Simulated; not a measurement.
The numbers below are computed, except where a source is named.
The nuclear charge of the astatine ion At2+ is varied continuously with 83 electrons held in [Hg] 6p3. Level of theory: scalar-relativistic Kohn-Sham, SCAN, spin-polarised, spherical densities, finite nucleus; open shells are filled with parallel spins first (spin-orbit coupling, left out, can overturn this in heavy ions); meta-GGA in the generalised Kohn-Sham scheme; Fermi nuclear charge, rms radius 5.5391 fm (a radial shooting solver on a logarithmic mesh with Libxc functionals). By the Hellmann-Feynman theorem dE/dZ = E(electron-nucleus)/Z, the electronic potential at the nucleus (averaged over a nucleus of fixed radius). The scalar-relativistic energy here is not variational (the density holds large components alone), so the two differ by a part that grows with Z.

| Z | E (hartree) | E(electron-nucleus)/Z (hartree) | HOMO | e(HOMO) (eV) | <r> HOMO (bohr) |
|---|---|---|---|---|---|
| 84.5 | -22523.9338 | -666.828 | 6p | -19.249 | 2.445 |
| 85 | -22862.4511 | -673.101 | 6p | -24.591 | 2.330 |
| 85.5 | -23204.1957 | -679.402 | 6p | -30.272 | 2.231 |
| 86 | -23549.1840 | -685.733 | 6p | -36.274 | 2.144 |

The central difference of E at Z = 85 is -680.262 hartree, to compare with the third column; the second derivative is -12.9 hartree.

Timing: 4 timed runs behind this took 0.35 to 0.37 s of wall time each, on one thread (processor not recorded).
